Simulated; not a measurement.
Results of a calculation; reference values are marked as such.
Au3+, configuration [Xe] 4f14 5d8. Level of theory: Dirac Kohn-Sham, PBE, spin-unpolarised, spherical densities, point nucleus; open shells fill j = l - 1/2 first (a radial shooting solver on a logarithmic mesh with Libxc functionals).

Normalised radial functions P(r) = r R(r) (large component), r in bohr:

r	4f7/2	5d3/2	5d5/2
0.001291	0.0000	0.0000	0.0000
0.001708	0.0000	0.0001	0.0000
0.002279	0.0000	0.0001	0.0001
0.003015	0.0000	0.0003	0.0001
0.004021	0.0000	0.0005	0.0003
0.005321	0.0000	0.0010	0.0006
0.007097	0.0000	0.0021	0.0013
0.00939	0.0001	0.0041	0.0029
0.01252	0.0003	0.0083	0.0063
0.01657	0.0008	0.0162	0.0129
0.0221	0.0022	0.0314	0.0261
0.02924	0.0059	0.0577	0.0496
0.039	0.0155	0.1021	0.0906
0.0516	0.0379	0.1650	0.1504
0.06883	0.0893	0.2422	0.2266
0.09107	0.1904	0.3008	0.2892
0.1215	0.3772	0.2882	0.2878
0.1607	0.6556	0.1479	0.1637
0.2143	1.0094	-0.1242	-0.0955
0.2836	1.3168	-0.3867	-0.3612
0.3783	1.4489	-0.4383	-0.4372
0.5005	1.3184	-0.1593	-0.1907
0.6675	0.9775	0.3468	0.2955
0.8832	0.5914	0.7801	0.7356
1.178	0.2750	0.9390	0.9224
1.559	0.0982	0.7996	0.8111
2.079	0.0237	0.5052	0.5306
2.751	0.0038	0.2383	0.2602
3.669	0.0003	0.0744	0.0853
4.854	0.0000	0.0143	0.0173

4f7/2: eigenvalue -115.53 eV, 0 radial nodes, <r> = 0.502 bohr, 90 % of the charge inside 0.806 bohr. 5d3/2: eigenvalue -41.598 eV, 2 radial nodes at r = 0.190, 0.552 bohr, <r> = 1.41 bohr, 90 % of the charge inside 2.13 bohr. 5d5/2: eigenvalue -39.754 eV, 2 radial nodes at r = 0.195, 0.565 bohr, <r> = 1.46 bohr, 90 % of the charge inside 2.20 bohr.

Timing: the calculation behind this took 0.17 s (wall time) on one thread of AMD EPYC 7R43. The host was shared with other jobs.
